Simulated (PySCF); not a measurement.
## Computed properties of C₄H₆F₂, SMILES FC(/C=C/C)F

C4H6F2, SMILES C/C=C/C(F)F. The structure is a stationary point at B3LYP-D3(BJ)/def2-SVP. Other conformers were not sampled. All values are computed for the isolated molecule unless a solvent is named; none is compared with measurement here.

**Structure.** All 30 harmonic modes at B3LYP-D3(BJ)/def2-SVP (PySCF) are real, so it is a minimum. With heavy atoms numbered as in [CH3:1]/[CH:2]=[CH:3]/[CH:4]([F:5])[F:6], the shortest bond between them is C2–C3 at 1.336 Å and the longest C3–C4 at 1.497 Å.

**Vibrations.** The strongest infrared lines (harmonic, unscaled, degenerate partners summed) lie at 1090 cm⁻¹ (127 km/mol, C 62 %, F 23 %, H 15 %), 1181 cm⁻¹ (88 km/mol, C 49 %, H 31 %, F 20 %), 1408 cm⁻¹ (64 km/mol, H 66 %, C 33 %). The softest mode is at 89 cm⁻¹ and the zero-point energy is 58.6 kcal/mol.

**Electronic structure.** PBE0/def2-TZVP (PySCF) places the frontier levels at -7.80 and -0.22 eV, a gap of 7.58 eV, and gives a dipole moment of 2.47 D and a mean polarisability of 51.1 bohr³. PBE/def2-TZVP (PySCF) at the same geometry gives -6.65 and -1.25 eV, so its gap is 2.18 eV narrower. An orbital gap is neither the optical nor the fundamental gap.

**Excitations.** TDDFT-CAM-B3LYP/def2-SVPD (PySCF) has S1 at 7.29 eV (170 nm, f = 0.473, bright); the most intense of the 10 singlets computed lies at 7.29 eV (f = 0.47). T1 (TDA) is at 4.31 eV. TDDFT-PBE/def2-SVPD (PySCF) puts S1 at 6.70 eV. No vertical singlet excitation falls in the visible range (under 3.1 eV).

**NMR.** GIAO shifts at KT2/pcSseg-1 (PySCF) (non-relativistic, atoms alike by connectivity averaged): ¹³C from 23.4 to 131.9 ppm against TMS; ¹H from 2.2 to 6.6 ppm against TMS; ¹⁹F at -166.4 ppm against CFCl3.

**Solvation.** SMD-ωB97X/6-31G* (PySCF) gives -0.1 kcal/mol in water, -4.6 kcal/mol in dichloromethane, -3.2 kcal/mol in benzene (1 M in both phases, gas-phase geometry); of these solvents dichloromethane holds the molecule best.
